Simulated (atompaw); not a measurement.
**PBE PAW (atompaw) dataset for protactinium (Pa), scalar-relativistic all-electron reference.**

Pa, PAW, made with atompaw 4.2.0.5 (PBE, scalar-relativistic). Core [Rn], reference 5f2 6d1 7s2 7p0. Waves: 7s (bound): rc 3.00 bohr; 7s channel at 2.45 Ry: rc 3.00 bohr; 7p (bound, empty): rc 3.00 bohr; 7p channel at 1.8 Ry: rc 3.00 bohr; 6d (bound): rc 3.00 bohr; 6d channel at 1.4 Ry: rc 3.00 bohr; 5f (bound): rc 3.00 bohr; 5f channel at 0.95 Ry: rc 1.50 bohr. Local part: troulliermartins scheme with l = 4 at 0 Ry, radius 2.50 bohr. Core correction: smooth core density matched at 2.30 bohr. Augmentation charge: sinc compensation charge, radius 2.75 bohr; PAW radius 3.00 bohr; waves and projectors: custom rrkj gramschmidtortho.

Poles of the logarithmic derivatives, all-electron (AE) and pseudo (PS). s: poles at 2.6 (AE) and 2.6, 2.9 (PS) Ry. p: poles at -1.4, 4.4 (AE) and 3.1 (PS) Ry. d: poles at 0.9 (AE) and 0.9 (PS) Ry. f: poles at -0.0, 4.0 (AE) and -0.0, 4.5 (PS) Ry. Test radius 3.01 bohr.

* Cutoffs needed: 12 Ry and 15 Ry (the cutoffs (Ry, on a coarse ladder) from which the occupation-weighted sum of valence levels, in a spherical-Bessel basis at the reference potential, stays within 10 and 1 mRy of its value at 400 Ry)
* Ghost test: ghost states, extra bound levels that the all-electron valence spectrum of the same l lacks: s at -64.7 eV, p at -48.4 eV; a true bound ghost makes a file unfit for plane-wave use (spherical-Bessel basis up to 400 Ry, 20 bohr box)
* Lowest eigenvalue of the overlap operator: 0.01 (p channel)
* Overlap eigenvalues printed by atompaw (projector basis): 0.0341, 0.0504, 0.0535, 3.2, 6.28, 8.81, 14.8, 35.4
* Share of each valence orbital outside the PAW sphere: 7s 80 %, 7p 96 %, 6d 51 %, 5f 7 %

Run time: the atompaw run behind this took 19 s of wall time on one thread (processor not recorded).
